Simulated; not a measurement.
Results of a calculation; reference values are marked as such.
Valence configurations of Rn III. Level of theory: scalar-relativistic Kohn-Sham, PBEsol, spin-polarised, spherical densities, finite nucleus; open shells are filled with parallel spins first (spin-orbit coupling, left out, can overturn this in heavy ions); Fermi nuclear charge, rms radius 5.6915 fm (a radial shooting solver on a logarithmic mesh with Libxc functionals). Energies are relative to [Hg] 6p4; eigenvalues in eV for spin up.

\begin{tabular}{lrrrrrr}
valence & E (eV) & moment (Bohr magnetons) & e(4f) & e(5d) & e(6p) & e(6s) \\ \hline
[Hg] 6p4 & 0.000 & 2 & -236.75 & -66.159 & -25.657 & -41.153 \\
[Xe] 4f14 5d10 6s1.5 6p4.5 & 7.859 & 2 & -237.67 & -67.009 & -26.019 & -41.702 \\
[Xe] 4f14 5d10 6s1 6p5 & 15.740 & 2 & -238.57 & -67.852 & -26.378 & -42.246 \\
[Xe] 4f14 5d9 6s2 6p5 & 43.144 & 2 & -244.14 & -71.689 & -26.916 & -43.371 \\
[Xe] 4f14 5d8 6s2 6p6 & 89.212 & 2 & -251.53 & -77.155 & -28.125 & -45.512 \\
[Xe] 4f13.5 5d10 6s2 6p4.5 & 108.72 & 2 & -248.51 & -69.938 & -26.373 & -42.419 \\
[Xe] 4f13.5 5d10 6s1.5 6p5 & 116.82 & 2 & -249.41 & -70.774 & -26.727 & -42.956 \\
[Xe] 4f13 5d10 6s2 6p5 & 222.45 & 2 & -260.41 & -73.752 & -27.076 & -43.669 \\
[Xe] 4f13 5d10 6s1.5 6p5.5 & 230.78 & 2 & -261.30 & -74.576 & -27.424 & -44.196 \\
[Xe] 4f12 5d10 6s2 6p6 & 465.20 & 2 & -284.61 & -81.489 & -28.454 & -46.128 \\
\end{tabular}

NIST lists [Hg] 6p4 as the ground configuration; this level of theory agrees among the configurations tried. The energies are those of spherical high-spin densities, not of single terms.

Cost: 10 timed runs behind this needed 0.22 to 0.24 s of wall time each (median 0.23 s), on one thread (processor not recorded).
